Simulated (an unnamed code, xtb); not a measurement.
**C3H5FSi: 3 structures ranked**

3 gas-phase structures of C3H5FSi, from a drawn sample of its isomers (lower ones may exist). Each was relaxed with GFN2-xTB:

A. `FCC#C[SiH3]`, a singlet
B. `C#C[C@@H](F)[SiH3]`, a singlet
C. `FC#CC[SiH3]`, a singlet

Task: Estimate their order in r2SCAN-D4/def2-SVP energy at these geometries, lowest first.

Result: Calculated order at r2SCAN-D4/def2-SVP: A (0.0), B (13.4), C (16.5) kcal/mol.

Energies above the lowest of each column, in kcal/mol; the last columns are at B3LYP/def2-SVP geometries:

```
structure  GFN2-xTB  HF/STO-3G  r2SCAN-D4/def2-SVP  B3LYP/def2-SVP  CCSD(T)/def2-SVP + ΔMP2/def2-TZVPP
        A       0.0        0.0                 0.0             0.0                                 0.0
        B       8.0       14.8                13.4            13.3                                13.7
        C       6.7        8.1                16.5            17.0                                21.7
```

Every level run on A puts it lowest or level with the lowest. The ΔMP2 step shifts differences by up to 3.6 kcal/mol, which makes them less sure. ΔMP2 is the change of the MP2 energy from the smaller to the larger basis.

Programs: unnamed code, xtb 6.7.1.

Wall times with 10 atoms in the input: unnamed code (18 runs), 1.1 s to 5.8 min each. They ran on 2 threads of Intel Xeon at 2.5 GHz (Skylake/Cascade Lake). The hosts were shared, and the unnamed code was a development build.
